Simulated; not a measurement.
Program: an electronic-structure code. Geometries: PBE0-D4/def2-TZVP. ΔE: electronic, gas phase. CBS: MP2 limit from def2 TZ/QZ plus the TZ coupled-cluster correction, frozen cores. This one scheme is used for every species. One conformer a species, not always the lowest.

Consider the ligand exchange at the Si–C bond: `C#C[SiH2]C[SiH3]` + H₂S → `C#C[SiH2]S` + `C[SiH3]`.

`C#C[SiH2]C[SiH3]`:

```xyz
13

C     2.058   -0.369    2.844
C     1.652   -0.136    1.732
Si    1.007    0.206    0.057
C    -0.819   -0.168   -0.031
Si   -1.598    0.139   -1.707
H     2.421   -0.573    3.825
H     1.259    1.636   -0.256
H     1.756   -0.636   -0.911
H    -0.973   -1.216    0.246
H    -1.335    0.442    0.718
H    -3.049   -0.186   -1.684
H    -1.439    1.566   -2.094
H    -0.940   -0.704   -2.741
```

H₂S:

Z-matrix (Å, degrees):
```
S
H 1 1.341
H 1 1.341 2 92.3
```

`C#C[SiH2]S`:

```xyz
8

C     0.108   -0.079   -2.356
C     0.000    0.109   -1.170
Si   -0.161    0.387    0.620
S     0.467   -1.431    1.547
H     0.203   -0.245   -3.405
H    -1.573    0.703    0.948
H     0.698    1.526    1.024
H     0.258   -0.970    2.793
```

`C[SiH3]`:

```xyz
8

C     0.209    0.949    0.174
Si   -0.187   -0.849   -0.156
H    -0.485    1.603   -0.357
H     1.222    1.189   -0.156
H     0.138    1.172    1.241
H    -1.569   -1.174    0.293
H     0.759   -1.739    0.571
H    -0.087   -1.152   -1.609
```

```json
{"level": "MP2/def2-TZVPP", "ΔE (kcal/mol)": "-11.7"}
{"level": "HF/def2-QZVPP", "ΔE (kcal/mol)": "-12.8"}
```

(1) What does CCSD(T)/CBS give? (Estimate.)

Largest T1 diagnostic among the species: 0.012.

Results:

(1) The calculation gave: -11.5 kcal/mol. The listed levels differ from it by -0.2, -1.3 kcal/mol.

In def2-TZVPP, CCSD(T) changes the Hartree–Fock value by +2.0 kcal/mol (the triples alone add +0.1 kcal/mol) and MP2 changes it by +1.3 kcal/mol. The D4 term adds +0.9 kcal/mol with B3LYP and +0.6 kcal/mol with PBE0; it sums over pairs of atoms, weighted by their polarisabilities, and B3LYP, whose exchange is more repulsive, gets the larger term.

B3LYP here is the variant with VWN-RPA as its local correlation; programs differ in this.

CCSD(T)/CBS has its own doubt, a few kJ/mol and more with outer-core shells, so smaller differences from it don't rank the levels.

Wall times of runs on species here (3 to 13 atoms): PBE0-D4/def2-TZVPP single point (4 runs), 0.25 to 3.7 s each on 2 to 4 threads; CCSD(T)/def2-QZVPP single point, 8 s on 2 threads; PBE0-D4/def2-TZVP relaxation (4 runs), 0.6 to 22 s each on 2 to 4 threads; PBE0-D4/def2-TZVP vibrational analysis (3 runs), 2.9 s to 2 min each on 2 to 4 threads; MP2/def2-QZVPP single point (2 runs), 24 to 31 s each on 2 to 4 threads; CCSD(T)/def2-TZVPP single point (4 runs), 0.3 s to 3.5 min each on 2 to 4 threads. They ran on Arm Neoverse V1 or Arm Neoverse V2 (where recorded). Some hosts were shared with other jobs. The program was a development build.
